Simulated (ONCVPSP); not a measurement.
# PBE ONCV dataset for cerium (Ce), scalar-relativistic all-electron reference.

cerium, optimised norm-conserving Vanderbilt (ONCV), made with ONCVPSP 4.0.1 (PBE, scalar-relativistic). Core [Kr] 4d10 4f1, reference 5s2 5p6 5d1 6s2. Waves: 5s+6s: rc 2.60 bohr, ncon 5, nbas 9, qcut 5.3 1/bohr, 2 projectors; 5p: rc 2.90 bohr, ncon 4, nbas 7, qcut 3.7 1/bohr, 2 projectors, debl 1.5 Ha; 5d: rc 2.70 bohr, ncon 4, nbas 7, qcut 4.1 1/bohr, 2 projectors, debl 2.2 Ha; f scattering state at 0.14 Ha: rc 2.85 bohr, ncon 5, nbas 8, qcut 3.4 1/bohr, 2 projectors, debl 2.3 Ha. Local part: polynomial inside 2.55 bohr (lpopt 5, dvloc0 0 Ha). Core correction: polynomial model core, fcfact 0.6.

All-electron outer shells of the reference configuration (PBE, scalar-relativistic, ld1.x):

```tsv
shell	level (eV)	outermost node (bohr)	outermost maximum (bohr)
5s	-40.59	0.75	1.37
5p	-23.22	0.81	1.55
4f	-5.38	–	0.71
6s	-3.74	1.82	3.72
5d	-3.06	0.92	2.15
```

(1) Estimate the cutoffs (Ha) at which the residual kinetic energy of the hardest occupied pseudo-wave falls to 1 and 0.1 mHa per electron.

(2) What does a ghost test show?

(3) Tests: 5s2 5p6 5d1 6s1; 5s2 5p6 5d1 6s0; 5s2 5p6 5d0 6s0; 5s2 5p6 5d1 6s0 6p1. Which has the largest error in its energy relative to the reference configuration, and how large is it?

Answers

(1) 9.7 Ha and 11 Ha. The cutoffs count occupied waves only; projector 2 of the f channel, the hardest unoccupied one, needs 42 Ha at the loose tolerance.

(2) Ghosts flagged at negative energy: f at -62.4 eV; no localised positive-energy state flagged. A true bound ghost makes a file unfit for plane-wave use.

(3) 5s2 5p6 5d0 6s0, with -47 meV (all-electron minus pseudo) on +36.33 eV.

Run time: the ONCVPSP run behind this needed 6.2 s (wall time) on one thread (processor not recorded).
